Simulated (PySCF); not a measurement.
GeI, charge +1, singlet, at a GFN2-xTB geometry (a state made from the parent by changing its charge) (all electrons, no relativity); B97M-V/STO-3G run with PySCF.

The PySCF input:
```python
from pyscf import gto, scf, dft

mol = gto.M(
    atom='''
Ge   -0.000000   -0.000000   -1.525124
I     0.000000    0.000000    0.920829
''',
    basis='sto-3g',
    charge=1,
    spin=0,
    verbose=4,
)

mf = dft.RKS(mol)
mf.xc = 'b97m_v'
mf.grids.atom_grid = (99, 590)
mf.grids.prune = None
mf.kernel()
```

Predict the main parts of the log of this PySCF run.


```
PySCF version 2.14.0

[INPUT] verbose = 4
[INPUT] num. atoms = 2
[INPUT] num. electrons = 84
[INPUT] charge = 1
[INPUT] spin (= nelec alpha-beta = 2S) = 0
[INPUT] symmetry False subgroup None
[INPUT] Mole.unit = angstrom
[INPUT] Symbol           X                Y                Z      unit          X                Y                Z       unit  Magmom
[INPUT]  1 Ge     0.000000000000   0.000000000000  -1.525124000000 AA    0.000000000000   0.000000000000  -2.882066666001 Bohr   0.0
[INPUT]  2 I      0.000000000000   0.000000000000   0.920829000000 AA    0.000000000000   0.000000000000   1.740114617557 Bohr   0.0

nuclear repulsion = 366.926326761111
number of shells = 19
number of NR pGTOs = 135
number of NR cGTOs = 45
basis = sto-3g
ecp = {}

******** <class 'pyscf.dft.rks.RKS'> ********
method = RKS
initial guess = minao
damping factor = 0
level_shift factor = 0
DIIS = <class 'pyscf.scf.diis.CDIIS'>
diis_start_cycle = 1
diis_space = 8
diis_damp = 0
SCF conv_tol = 1e-09
SCF conv_tol_grad = None
SCF max_cycles = 50
direct_scf = True
direct_scf_tol = 1e-13
XC library pyscf.dft.libxc version 7.1.2
    S. Lehtola, C. Steigemann, M. J. T. Oliveira, and M. A. L. Marques,  SoftwareX 7, 1–5 (2018)
XC functionals = b97m_v
    N. Mardirossian and M. Head-Gordon,  J. Chem. Phys. 142, 074111 (2015)
radial grids:
    Treutler-Ahlrichs [JCP 102, 346 (1995); DOI:10.1063/1.469408] (M4) radial grids

becke partition: Becke, JCP 88, 2547 (1988); DOI:10.1063/1.454033
pruning grids: None
grids dens level: 3
symmetrized grids: False
atomic radii adjust function: <function treutler_atomic_radii_adjust>
User specified grid scheme (99, 590)
** Following is NLC and NLC Grids **
NLC functional = b97m_v
radial grids:
    Treutler-Ahlrichs [JCP 102, 346 (1995); DOI:10.1063/1.469408] (M4) radial grids

becke partition: Becke, JCP 88, 2547 (1988); DOI:10.1063/1.454033
pruning grids: <function nwchem_prune>
grids dens level: 3
symmetrized grids: False
atomic radii adjust function: <function treutler_atomic_radii_adjust>
small_rho_cutoff = 0
Set gradient conv threshold to 3.16228e-05
Initial guess from minao.
tot grids = 116824
tot grids = 42600
init E= -8881.39425437969
  HOMO = -0.68109257361551  LUMO = -0.499337339950814  gap/eV = 4.94581
cycle= 1 E= -8905.00874146117  delta_E= -23.6  |g|= 0.358  |ddm|= 1.89
  HOMO = -0.420893002818344  LUMO = -0.297821587032648  gap/eV = 3.34894
cycle= 2 E= -8903.13456911618  delta_E= 1.87  |g|= 1.76  |ddm|=  4.1
  HOMO = -0.351585204451559  LUMO = -0.295822620141617  gap/eV = 1.51738
cycle= 3 E= -8905.09324322669  delta_E= -1.96  |g|= 0.0732  |ddm|= 3.27
  HOMO = -0.402378987833436  LUMO = -0.304497796588364  gap/eV = 2.66348
cycle= 4 E= -8905.09715945644  delta_E= -0.00392  |g|= 0.0286  |ddm|= 0.346
  HOMO = -0.386219117347635  LUMO = -0.302463015051833  gap/eV = 2.27912
cycle= 5 E= -8905.09761599533  delta_E= -0.000457  |g|= 0.00632  |ddm|= 0.0774
  HOMO = -0.383423501286292  LUMO = -0.301425513777516  gap/eV = 2.23128
cycle= 6 E= -8905.09763966465  delta_E= -2.37e-05  |g|= 0.000179  |ddm|= 0.0155
  HOMO = -0.383478466895164  LUMO = -0.301393021522109  gap/eV = 2.23366
cycle= 7 E= -8905.09763969385  delta_E= -2.92e-08  |g|= 3.95e-05  |ddm|= 0.001
  HOMO = -0.38350525258209  LUMO = -0.301397810784585  gap/eV = 2.23426
cycle= 8 E= -8905.09763969462  delta_E= -7.77e-10  |g|= 1.02e-05  |ddm|= 0.000134
  HOMO = -0.383500698800617  LUMO = -0.301395114877405  gap/eV = 2.23421
Extra cycle  E= -8905.09763969407  delta_E= 5.51e-10  |g|= 3.11e-05  |ddm|= 0.000103
converged SCF energy = -8905.09763969407
```
